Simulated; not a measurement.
The gradient vanishes at this geometry of TaF5 (point group D5h).

```xyz
6

Ta    -0.0001     0.0000     0.0000
F      1.9212     0.0000     0.0000
F      0.5937     1.8271     0.0000
F     -1.5543     1.1293     0.0000
F     -1.5543    -1.1293     0.0000
F      0.5937    -1.8271     0.0000
```
Charge 0, spin multiplicity 1.

Task: Minimum or saddle, according to B3LYP (VWN5)/def2-TZVP with def2 ECPs, restricted?

Result: Saddle of order 2, 257i, 257i cm⁻¹. Modes (cm⁻¹): 257i, 257i, 127, 338, 338, 461 (the lowest ones). The lowest imaginary mode moves mainly F4, F5, F6, F3. Stepping along it and relaxing lowers the energy by 116.3 kcal/mol: the bonds are kept, in a shape that is trigonal bipyramidal (that point against this one: F–Ta 1.86/1.89 against 1.92 Å; sorted bond angles differing by up to 54°), and the point group is then D3h (minimum). Spin–orbit coupling is left out, which matters for heavy atoms.
